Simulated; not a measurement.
Reactions of C3H6FN, SMILES `CCN=CF`.

Calculated with an electronic-structure code (gas phase, PBE0-D4/def2-TZVP geometries, no zero-point term in ΔE). CCSD(T)/CBS is the MP2 limit (def2-TZVPP, def2-QZVPP) plus CCSD(T) − MP2 in def2-TZVPP, frozen cores. This one scheme is used for every species. Double bonds are as drawn, so ΔE can hold a change between cis and trans. DFT in def2-TZVPP. For Se outer-core shells are correlated without core-valence functions, which leaves a few kJ/mol of doubt a bond. Scalar relativity is left out up to krypton. Each species was taken in one conformer, which may not be the lowest.

```tsv
reaction	r2SCAN-D4 (eV)	PBE-D4 (eV)	HF/CBS(def2) (eV)	CCSD(T)/CBS(def2) (eV)
`CC/N=C\F` + `O[Si](O)(O)O` → `CCO[Si](O)(O)O` + `N=CF`	0.31	0.31	0.23	0.32
`CC/N=C\F` + `CCCC(C)=O` → `CCCC(=O)CCC` + `N=CF`	-0.13	-0.12	-0.13	-0.18
`CC/N=C\F` + H₂ → `C=NCC` + H–F	-0.40	-0.42	-0.64	-0.65
`CC/N=C\F` + `C/N=C/[SeH]` → `C/N=C\[Se]C` + `C/N=C\F`	-0.07	-0.08	0.13	-0.04
`CC/N=C\F` → `C=C(N)CF`	0.09	0.10	0.10	0.07
`CC/N=C\F` → `C/C=N/CF`	0.23	0.22	0.10	0.18
`CC/N=C\F` + H₂O → `OC/N=C\F` + CH₄	0.23	0.24	0.20	0.35
```

Largest T1 diagnostic: 0.013, for `N=CF`.

Wall times of runs on species here: PBE0-D4/def2-TZVP vibrational analysis (11 runs), 0.15 s to 4.1 min each. They ran on 2 to 4 threads of various AMD EPYC, Arm Neoverse and Intel Xeon processors (where recorded). Some shared hosts; development build.
